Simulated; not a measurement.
Species: As3+. Configuration: [Ne] 3s2 3p5 3d10 4s2 5s1 (not the ground configuration). All-electron calculation, Dirac Kohn-Sham, HCTH/407, spin-unpolarised, spherical densities, point nucleus; open shells fill j = l - 1/2 first. Program: a radial shooting solver on a logarithmic mesh with Libxc functionals.

Unscreened Slater integrals over Kohn-Sham orbitals (eV). Large and small components are both included. Empty in this configuration: 4p1/2.

F0(5s1/2,5s1/2): 6.7241
F0(5s1/2,4s1/2): 8.3412
G0(5s1/2,4s1/2): 0.54473
F0(5s1/2,3d5/2): 9.1413
G2(5s1/2,3d5/2): 0.34676
F0(5s1/2,3d3/2): 9.1444
G2(5s1/2,3d3/2): 0.34464
F0(5s1/2,4p1/2): 8.1824
G1(5s1/2,4p1/2): 0.84303
F0(4s1/2,4s1/2): 14.981
F0(4s1/2,3d5/2): 18.923
G2(4s1/2,3d5/2): 1.8200
F0(4s1/2,3d3/2): 18.937
G2(4s1/2,3d3/2): 1.8017
F0(4s1/2,4p1/2): 14.063
G1(4s1/2,4p1/2): 9.5313
F0(3d5/2,3d5/2): 38.866
F2(3d5/2,3d5/2): 18.556
F4(3d5/2,3d5/2): 11.662
F0(3d5/2,3d3/2): 38.980
F2(3d5/2,3d3/2): 18.604
G2(3d5/2,3d3/2): 18.572
G4(3d5/2,3d3/2): 11.672
F0(3d5/2,4p1/2): 17.109
G3(3d5/2,4p1/2): 1.3079
F0(3d3/2,3d3/2): 39.096
F2(3d3/2,3d3/2): 18.654
F0(3d3/2,4p1/2): 17.120
G1(3d3/2,4p1/2): 1.4084
F0(4p1/2,4p1/2): 13.314

Cost: the calculation behind this took 0.12 s on one thread (processor not recorded).
